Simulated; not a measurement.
Reaction (redistribution): `[AlH2][SiH3]` + `CCO[SiH2]Cl` → `CCO[SiH3]` + `[AlH2][SiH2]Cl`

Program: an electronic-structure code. Geometries: PBE0-D4/def2-TZVP. ΔE: electronic, gas phase. CCSD(T)/CBS is the MP2 limit (def2-TZVPP, def2-QZVPP) plus CCSD(T) − MP2 in def2-TZVPP, frozen cores. This one scheme is used for every species. Functionals use def2-TZVPP. One conformer a species, not always the lowest.

```
             level  ΔE (kJ/mol)
           ωB97M-V         25.7
               PBE         25.2
            revPBE         23.7
              PBE0         25.4
     HF/def2-QZVPP         21.1
SCS-MP2/def2-QZVPP         22.7
     MP2/CBS(def2)         24.0
    CCSD/CBS(def2)         24.4
```

What does CCSD(T)/CBS give? (An estimate is asked.)

The calculation gave: +25.1 kJ/mol. The listed levels differ from it by 0.6, 0.1, -1.4, 0.3, -4.0, -2.4, -1.1, -0.7 kJ/mol.

Largest T1 diagnostic among the species: 0.012.

In def2-TZVPP, CCSD(T) changes the Hartree–Fock value by +5.1 kJ/mol (the triples alone add +0.7 kJ/mol) and MP2 changes it by +4.0 kJ/mol. At CCSD(T), def2-SVP lies +3.7 kJ/mol from the extrapolated value and def2-TZVPP +1.4 kJ/mol. Leaving LDA and LC-ωPBE aside and taking each functional with its dispersion term where it has one, the values, not all of them listed here, spread over 5.7 kJ/mol, from BHLYP-D4 to B97M-V. LDA lies +4.6 kJ/mol from PBE without D4.

CCSD(T)/CBS has its own doubt, a few kJ/mol and more with outer-core shells, so smaller differences from it don't rank the levels.

Wall-clock times of runs on species here (7 to 12 atoms): CCSD(T)/def2-SVP single point (4 runs), 0.96 to 10 s each; BHLYP-D4/def2-TZVPP single point (4 runs), 1.8 to 6.5 s each; MP2/def2-QZVPP single point (3 runs), 12 to 43 s each; PBE0-D4/def2-TZVP vibrational analysis (4 runs), 44 s to 5.1 min each. They ran on 2 to 4 threads of Arm Neoverse N1 or Arm Neoverse V1 (where recorded). Some hosts were shared, and the program was a development build.
